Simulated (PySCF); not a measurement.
Q: What does the PBE0-D3(BJ)/def2-SVP structure of InChI=1S/C2H8N2Si2/c3-1-2-5-6-4/h2,4-6H2 look like in three dimensions?

A: 
```xyz
14
C2H8N2Si2 angstrom
N     -1.2305    1.6992   -1.8495
C     -1.4042    0.6728   -1.3389
C     -1.5497   -0.5849   -0.6401
Si    -0.8026   -0.4725    1.1272
Si     1.4722    0.1110    0.8944
N      1.7317    0.4002   -0.7952
H     -2.6126   -0.8701   -0.5889
H     -1.0072   -1.3670   -1.1951
H     -1.6024    0.5218    1.9050
H     -0.9856   -1.8177    1.7571
H      1.7971    1.2259    1.8482
H      2.3240   -1.0544    1.2864
H      1.1782    1.1106   -1.2669
H      2.6836    0.3988   -1.1471
```

Orientation and origin are arbitrary. Atoms count from 1 in this order. Si5 (SiH2 silicon) is distorted tetrahedral (angles from 106.4° to 117.5°). N6 (silicon-bound nitrogen) has angles 119.2°, 118.6° and 110.5°, sum 348.3°, 0.24 Å off the plane of its three neighbours. Si4 (SiH2 silicon) is distorted tetrahedral (angles from 106.7° to 113.7°). Of the pairs four or more bonds apart, C2···H13 is among the closest relative to their van der Waals radii: 2.62 Å, 90 % of the sum of Bondi's values.

Bonds between heavy atoms (Å): N1≡C2 1.160, C2–C3 1.446, C3–Si4 1.922, Si4–Si5 2.360, Si5–N6 1.734.

The calculation used PBE0-D3(BJ)/def2-SVP geometry optimisation, gas phase in PySCF.

Point group: C1 (no symmetry element, even within 0.4 Å). Not checked by PBE0-D3(BJ)/def2-SVP frequencies. The numbers are those of one conformer (C2–C3–Si4–Si5 -59°, C3–Si4–Si5–N6 5°, Si4–Si5–N6–H 58° and -162°).

Time and hardware: the PBE0-D3(BJ)/def2-SVP geometry optimisation behind this (14 atoms in its input) took 52 s on one thread of Arm Neoverse V1, with a peak memory of 0.52 GiB. The host was shared with other jobs.
